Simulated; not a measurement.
Program: an electronic-structure code. Geometries: PBE0-D4/def2-TZVP. ΔE: electronic, gas phase. CBS: MP2 limit from def2 TZ/QZ plus the TZ coupled-cluster correction, frozen cores. Functionals use def2-TZVPP. For Ge outer-core shells are correlated without core-valence functions, which leaves a few kJ/mol of doubt a bond. Scalar relativity is left out up to krypton. Each species was taken in one conformer, which may not be the lowest.

Reaction (germylene formation by 1,1-elimination): `C#CC[CH2][GeH3]` → `C#CCC` + `[GeH2]`

`C#CC[CH2][GeH3]`:

```xyz
13

C    -1.278    2.911   -0.119
C    -0.619    1.924   -0.303
C     0.160    0.713   -0.499
C    -0.257   -0.415    0.448
Ge    0.793   -2.051    0.192
H    -1.858    3.789    0.039
H     0.056    0.390   -1.540
H     1.221    0.949   -0.360
H    -1.313   -0.654    0.302
H    -0.147   -0.091    1.486
H     0.331   -3.143    1.171
H     2.286   -1.759    0.433
H     0.624   -2.564   -1.250
```

`C#CCC`:

```xyz
10

C    -1.227    0.435    1.883
C    -0.566   -0.075    1.020
C     0.234   -0.668   -0.039
C     0.566    0.319   -1.155
H    -1.812    0.881    2.651
H     1.158   -1.065    0.397
H    -0.304   -1.529   -0.449
H     1.167   -0.167   -1.926
H    -0.345    0.701   -1.618
H     1.128    1.169   -0.765
```

`[GeH2]`:

```xyz
3

Ge    0.262   -0.070    0.696
H    -0.506    1.076   -0.102
H     0.244   -1.006   -0.594
```

CCSD(T)/CBS gives +36.3 kcal/mol.

Question: Another level gave +32.8 kcal/mol. Which?
A. HF/def2-TZVPP
B. r2SCAN-D4/def2-TZVPP
C. PBE0/def2-TZVPP
D. B2PLYP/def2-TZVPP

Answer: D. B2PLYP 32.8, r2SCAN-D4 38.0, PBE0 35.0, HF/def2-TZVPP 27.3 kcal/mol.

Largest T1 diagnostic among the species: 0.012.

In def2-TZVPP, CCSD(T) changes the Hartree–Fock value by +9.8 kcal/mol (the triples alone add +1.5 kcal/mol) and MP2 changes it by +14.0 kcal/mol. The D4 term adds +3.2 kcal/mol with B3LYP and +1.7 kcal/mol with PBE0; it sums over pairs of atoms, weighted by their polarisabilities, and B3LYP, whose exchange is more repulsive, gets the larger term.

B3LYP here is the variant with VWN-RPA as its local correlation; programs differ in this.

CCSD(T)/CBS has its own doubt, a few kJ/mol and more with outer-core shells, so smaller differences from it don't rank the levels.

Wall-clock times of runs on species here (3 to 13 atoms): PBE0-D4/def2-TZVPP single point (3 runs), 0.55 to 1.7 s each on 2 to 4 threads, plus one NVIDIA H100 GPU for one of the runs; r2SCAN-D4/def2-TZVPP single point (3 runs), 1.2 to 3 s each on 2 to 4 threads, plus one NVIDIA H100 GPU for one of the runs; PBE0-D4/def2-TZVP relaxation (3 runs), 2.7 to 9 s each on 2 to 4 threads, plus one NVIDIA H100 GPU for one of the runs; PBE0-D4/def2-TZVP vibrational analysis (2 runs), 3 to 62 s each on 2 to 4 threads. They ran on AMD EPYC 7R13 or Arm Neoverse V1 (where recorded). Some hosts and some GPUs were shared, so the times are rough. The program was a development build.
